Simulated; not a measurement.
Reactions of C3H15GeNSi2, SMILES `C[SiH2][N]([GeH3])[SiH](C)C`.

Computed with an electronic-structure code on PBE0-D4/def2-TZVP structures; ΔE is electronic, products minus reactants. CBS: MP2 limit from def2 TZ/QZ plus the TZ coupled-cluster correction, frozen cores. DFT in def2-TZVPP. For Ge outer-core shells are correlated without core-valence functions, which leaves a few kJ/mol of doubt a bond. Scalar relativity is left out up to krypton. Each species was taken in one conformer, which may not be the lowest.

| reaction | revPBE-D4 (kcal/mol) | r2SCAN-D4 (kcal/mol) | PBE0-D4 (kcal/mol) | CCSD(T)/CBS(def2) (kcal/mol) |
| --- | --- | --- | --- | --- |
| `C[SiH2][N]([GeH3])[SiH](C)C` + `CN(C)c1ccccc1` → `CN(C)[SiH](C)C` + `C[SiH2][N]([GeH3])c1ccccc1` | 7.3 | 8.6 | 8.1 | 7.7 |
| `C[SiH2][N]([GeH3])[SiH](C)C` + `BNC(C)C` → `BN(C(C)C)[SiH](C)C` + `C[SiH2][NH][GeH3]` | 7.7 | 8.1 | 8.2 | 7.8 |
| `C[SiH2][N]([GeH3])[SiH](C)C` + `CC[NH][GeH3]` → `CC[N]([GeH3])[SiH](C)C` + `C[SiH2][NH][GeH3]` | 2.7 | 2.6 | 2.7 | 2.5 |
| `C[SiH2][N]([GeH3])[SiH](C)C` + `BN[SiH](C)C` → `BN([SiH](C)C)[SiH](C)C` + `C[SiH2][NH][GeH3]` | 5.3 | 5.5 | 5.4 | 5.4 |
| `C[SiH2][N]([GeH3])[SiH](C)C` → `C[Si]C` + `C[SiH2][NH][GeH3]` | 70.4 | 75.7 | 74.0 | 73.3 |

Largest T1 diagnostic: 0.012, for `C[Si]C`.

Wall-clock times of runs on species here: PBE0-D4/def2-TZVP vibrational analysis (5 runs), 75 s to 3.4 min each. They ran on 2 to 4 threads of AMD EPYC 7R13 or Arm Neoverse V2 (where recorded), plus one NVIDIA H100 GPU for one of the runs. Some shared hosts and GPUs; development build.
